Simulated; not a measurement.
The numbers below are computed, except where a source is named.
Question: Code: a radial shooting solver on a logarithmic mesh with Libxc functionals. Model: scalar-relativistic Kohn-Sham, LDA (Slater exchange, Perdew-Wang correlation), spin-unpolarised, spherical densities, finite nucleus; Fermi nuclear charge, rms radius of each element as measured or else 0.836 A^(1/3) + 0.57 fm. Response by self-consistent Sternheimer equations with the Hartree and adiabatic LDA kernel, the relativistic mass of each level held fixed and spin-orbit coupling left out. For heavy and open-shell atoms this level of theory can miss by tens of per cent. Estimate the static dipole polarisabilities of Lr+ ([Rn] 5f14 7s2) and Hg ([Hg]) and the C6 coefficients of the three pairs.

Answer: alpha = 45.87 and 33.77 bohr^3; C6 = 466.9 (Lr+-Lr+), 388.6 (Lr+-Hg), 328.1 (Hg-Hg) hartree bohr^6.

Run times: of two timed runs behind this, the shorter took 0.75 s of wall time and the longer 0.96 s, on one thread (processor not recorded).
